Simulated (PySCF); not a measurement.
# Atomic charges by several schemes

Species: C₄H₁₀ClNSi₂.
Structure used (GFN2-xTB), in Å, numbered top down from 1:
```
atom  x, y, z in Å
C1    -1.6736   -1.1761    1.5143
Si2   -0.2593   -1.0509    0.2462
C3    -1.0540   -0.3993   -1.3984
C4    -1.3429    0.9911   -1.2901
N5    -1.5440    2.1116   -1.1591
Si6    1.4104    0.4058    0.9607
C7     2.0849    1.3528   -0.5623
Cl8    2.5709    0.1610   -1.8018
H9    -1.3058   -1.5119    2.4792
H10   -2.1545   -0.2129    1.6639
H11   -2.4396   -1.8784    1.1962
H12    0.1755   -2.4182   -0.1003
H13   -0.3606   -0.5445   -2.2275
H14   -1.9764   -0.9346   -1.6275
H15    2.5651   -0.2808    1.5536
H16    0.9884    1.4460    1.9087
H17    1.3393    1.9966   -1.0230
H18    2.9674    1.9490   -0.3445
```

Density: PBE0/pcSseg-1 (PySCF); schemes: Mulliken, IAO, Hirshfeld and ESP-fitted. Geometry: GFN2-xTB, one conformer, isolated molecule.

Problem. Atoms with like bonding are taken together and averaged. Do the Mulliken, IAO, Hirshfeld and ESP-fitted schemes agree on where the charge is lowest?

Solution. The schemes don't all agree: Mulliken C1 (-0.607); IAO C1 (-0.704); Hirshfeld N5 (-0.240); ESP-fitted C1 (-0.626).

Problem. Do the Mulliken, IAO, Hirshfeld and ESP-fitted schemes agree on where the charge is highest?

Solution. All schemes agree: Mulliken Si2 (+0.467); IAO Si2 (+0.643); Hirshfeld Si2 (+0.299); ESP-fitted Si2 (+0.547).

Problem. Tabulate the Mulliken, IAO, Hirshfeld and ESP-fitted charges.

Solution. In e; atoms taken as equivalent share a row and are averaged (×n: the atom named and its like, n in all):

```csv
atom,environment,Mulliken,IAO,Hirshfeld,ESP-fitted
C1,Si-methyl carbon,-0.607,-0.704,-0.211,-0.626
Si2,SiH silicon,+0.467,+0.643,+0.299,+0.547
C3,sp3 carbon bound to silicon,-0.486,-0.566,-0.134,-0.456
C4,nitrile carbon,+0.029,+0.141,+0.081,+0.412
N5,nitrile nitrogen,-0.267,-0.279,-0.240,-0.503
Si6,SiH2 silicon,+0.395,+0.455,+0.242,+0.221
C7,sp3 C–Cl carbon,-0.501,-0.511,-0.123,-0.422
Cl8,alkyl chlorine,-0.174,-0.110,-0.054,-0.145
H9/H10/H11,methyl hydrogen,+0.149,+0.161,+0.045,+0.159
H12,Si–H hydrogen,-0.022,-0.102,-0.074,-0.137
H13,methylene hydrogen,+0.203,+0.197,+0.056,+0.154
H14,methylene hydrogen,+0.190,+0.189,+0.069,+0.177
H15,Si–H hydrogen,-0.033,-0.093,-0.073,-0.067
H16,Si–H hydrogen,-0.039,-0.096,-0.069,-0.052
H17,methylene hydrogen,+0.208,+0.181,+0.042,+0.197
H18,methylene hydrogen,+0.187,+0.176,+0.052,+0.224
```

Mean size of the charges over all atoms: IAO 0.274 e, ESP-fitted 0.268 e, Mulliken 0.236 e, Hirshfeld 0.109 e. Each set sums to the total charge, 0, to within 0.001 e. The IAO scheme counts the electrons in orthogonalised intrinsic atomic orbitals, a minimal basis polarised so that it spans the occupied orbitals exactly. The Mulliken scheme gives each basis function's population to the atom it is centred on and halves the overlap population of two atoms between them.

Problem. How closely do the schemes follow one another over all atoms?

Solution. Correlation coefficient and root-mean-square difference: Mulliken with IAO 0.99, 0.067 e; IAO with ESP-fitted 0.94, 0.111 e; IAO with Hirshfeld 0.93, 0.219 e; Mulliken with ESP-fitted 0.92, 0.122 e; Hirshfeld with ESP-fitted 0.92, 0.202 e; Mulliken with Hirshfeld 0.89, 0.185 e.

Problem. How many electrons does the ESP-fitted scheme count on N5?

Solution. Z − q = 7 − (-0.503) = 7.503.

The run behind these numbers computed NMR shieldings as well. Time: 93 s; peak memory 0.94 GiB. Hardware: one thread, AMD EPYC (x86_64), shared host.
